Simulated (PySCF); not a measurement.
Isomers of C5H8O2.

All values: PBE0/def2-SVPD (PySCF) at GFN2-xTB geometries, gas phase, one conformer each. Core orbitals are frozen in the response; Δα² is half the sum of the squared differences of the principal polarisabilities. Dipoles and anisotropies that the point group forbids are given as zero.

Question: Rank by HOMO energy, lowest first.
A. `[CH3:1]/[CH:2]=[C:3](\[CH3:4])[C:5](=[O:6])[OH:7]` with C2–C3–C5–O6 180°, C3–C5–O7–H 180° (tiglic acid)
B. `[CH2:1]=[CH:2][CH2:3][O:4][C:5]([CH3:6])=[O:7]` with C1–C2–C3–O4 129°, C2–C3–O4–C5 -85°, C3–O4–C5–C6 180° (allyl acetate)
C. `[CH2:1]=[CH:2][C:3](=[O:4])[O:5][CH2:6][CH3:7]` with C1–C2–C3–O4 0°, C2–C3–O5–C6 180°, C3–O5–C6–C7 180°
D. `[CH3:1][CH2:2][C:3](=[C:4]=[O:5])[O:6][CH3:7]` with C1–C2–C3–C4 97°, C2–C3–O6–C7 179°
E. `[CH2:1]=[CH:2][O:3][CH2:4][C:5]([CH3:6])=[O:7]` with C1–C2–O3–C4 0°, C2–O3–C4–C5 179°, O3–C4–C5–C6 -1°

Answer: C (-8.09 eV), B (-7.77 eV), A (-7.57 eV), E (-7.20 eV), D (-5.95 eV).

Question: Rank by HOMO–LUMO gap, lowest first.
A. `C1OCC12COC2`
B. `[CH2:1]=[CH:2][C:3](=[O:4])[O:5][CH2:6][CH3:7]` with C1–C2–C3–O4 0°, C2–C3–O5–C6 180°, C3–O5–C6–C7 180°
C. `[OH:1][CH2:2][CH:3]=[C:4]=[CH:5][CH2:6][OH:7]` with H–O1–C2–C3 53°, O1–C2–C3–C4 -5°, C4–C5–C6–O7 -95°, C5–C6–O7–H 60°
D. `[CH2:1]=[CH:2][CH:3]1[O:4][CH2:5][CH2:6][O:7]1` with C1–C2–C3–O4 -15°, C2–C3–O4–C5 -89°, C3–O4–C5–C6 -17°, O4–C5–C6–O7 -6°, C5–C6–O7–C3 26° (2-vinyl-1,3-dioxolane)
E. `[CH3:1]/[CH:2]=[C:3](\[CH3:4])[C:5](=[O:6])[OH:7]` with C2–C3–C5–O6 180°, C3–C5–O7–H 180° (tiglic acid)
F. `[CH3:1][CH2:2][C:3](=[C:4]=[O:5])[O:6][CH3:7]` with C1–C2–C3–C4 97°, C2–C3–O6–C7 179°

Answer: F (4.48 eV), E (6.45 eV), B (6.70 eV), C (7.33 eV), D (7.65 eV), A (8.06 eV).

Question: Rank by polarisability anisotropy Δα, lowest first.
A. `[CH3:1][CH2:2][C:3](=[C:4]=[O:5])[O:6][CH3:7]` with C1–C2–C3–C4 97°, C2–C3–O6–C7 179°
B. `[CH3:1]/[CH:2]=[C:3](\[CH3:4])[C:5](=[O:6])[OH:7]` with C2–C3–C5–O6 180°, C3–C5–O7–H 180°
C. `[CH2:1]=[CH:2][O:3][CH2:4][C:5]([CH3:6])=[O:7]` with C1–C2–O3–C4 0°, C2–O3–C4–C5 179°, O3–C4–C5–C6 -1°
D. `C1OCC12COC2`
E. `[CH2:1]=[CH:2][CH:3]1[O:4][CH2:5][CH2:6][O:7]1` with C1–C2–C3–O4 -15°, C2–C3–O4–C5 -89°, C3–O4–C5–C6 -17°, O4–C5–C6–O7 -6°, C5–C6–O7–C3 26° (2-vinyl-1,3-dioxolane)
F. `[CH2:1]=[CH:2][CH2:3][C:4](=[O:5])[O:6][CH3:7]` with C1–C2–C3–C4 -122°, C2–C3–C4–O5 -60°, C3–C4–O6–C7 -179°

Answer: D (0.27 Å³), E (2.22 Å³), A (3.39 Å³), F (3.67 Å³), C (4.62 Å³), B (5.88 Å³).

All values together:

```csv
SMILES,μ (D),HOMO (eV),LUMO (eV),α (Å³),Δα (Å³)
CCC(=C=O)OC,1.31,-5.95,-1.47,10.12,3.39
C=CCC(=O)OC,1.83,-7.65,-0.15,10.13,3.67
C=C(C)C(=O)OC,2.01,-7.79,-1.24,10.21,5.25
C1OCC12COC2,0.00,-7.52,0.54,9.17,0.27
C/C=C(\C)C(=O)O,2.56,-7.57,-1.12,10.44,5.88
C=CC(=O)OCC,1.82,-8.09,-1.39,10.35,6.12
C=CC1OCCO1,1.53,-7.73,-0.08,9.56,2.22
C=COCC(C)=O,2.47,-7.20,-0.70,10.17,4.62
C=CCOC(C)=O,1.78,-7.77,-0.07,10.03,3.61
OCC=C=CCO,2.55,-7.50,-0.17,10.94,6.43
```

Conformers: `[CH3:1][CH2:2][C:3](=[C:4]=[O:5])[O:6][CH3:7]` with C1–C2–C3–C4 97°, C2–C3–O6–C7 179°; `[CH2:1]=[CH:2][CH2:3][C:4](=[O:5])[O:6][CH3:7]` with C1–C2–C3–C4 -122°, C2–C3–C4–O5 -60°, C3–C4–O6–C7 -179°; `[CH2:1]=[C:2]([CH3:3])[C:4](=[O:5])[O:6][CH3:7]` with C1–C2–C4–O5 4°, C2–C4–O6–C7 179°; `[CH3:1]/[CH:2]=[C:3](\[CH3:4])[C:5](=[O:6])[OH:7]` with C2–C3–C5–O6 180°, C3–C5–O7–H 180°; `[CH2:1]=[CH:2][C:3](=[O:4])[O:5][CH2:6][CH3:7]` with C1–C2–C3–O4 0°, C2–C3–O5–C6 180°, C3–O5–C6–C7 180°; `[CH2:1]=[CH:2][CH:3]1[O:4][CH2:5][CH2:6][O:7]1` with C1–C2–C3–O4 -15°, C2–C3–O4–C5 -89°, C3–O4–C5–C6 -17°, O4–C5–C6–O7 -6°, C5–C6–O7–C3 26°; `[CH2:1]=[CH:2][O:3][CH2:4][C:5]([CH3:6])=[O:7]` with C1–C2–O3–C4 0°, C2–O3–C4–C5 179°, O3–C4–C5–C6 -1°; `[CH2:1]=[CH:2][CH2:3][O:4][C:5]([CH3:6])=[O:7]` with C1–C2–C3–O4 129°, C2–C3–O4–C5 -85°, C3–O4–C5–C6 180°; `[OH:1][CH2:2][CH:3]=[C:4]=[CH:5][CH2:6][OH:7]` with H–O1–C2–C3 53°, O1–C2–C3–C4 -5°, C4–C5–C6–O7 -95°, C5–C6–O7–H 60°.

Run times: 10 timed runs behind this (TDDFT PBE0/def2-SVPD; inputs of 15 atoms) took 24 to 70 s of wall time each (median 29 s), on one thread of various Arm Neoverse and Intel Xeon processors (where recorded). Some hosts were shared with other jobs, which can slow a run.
